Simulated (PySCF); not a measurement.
GeF3Br, SMILES [F][Ge]([F])([F])[Br]. Heavy atoms are numbered as in [F:1][Ge:2]([F:3])([F:4])[Br:5].

Geometry: PBE0-D3(BJ)/def2-SVP.

These are CAM-B3LYP/def2-TZVP (PySCF) values and carry that method's errors.

ESP charges are fitted to the potential on shells at 1.4 to 2.0 van der Waals radii. Atomic charges (e), one atom of each kind:

```csv
atom,Mulliken,Löwdin,meta-Löwdin,ESP fit,IAO
F1,-0.32,-0.09,-0.47,-0.19,-0.50
Ge2,1.11,0.04,1.58,0.59,1.64
Br5,-0.15,0.22,-0.16,0.00,-0.16
```
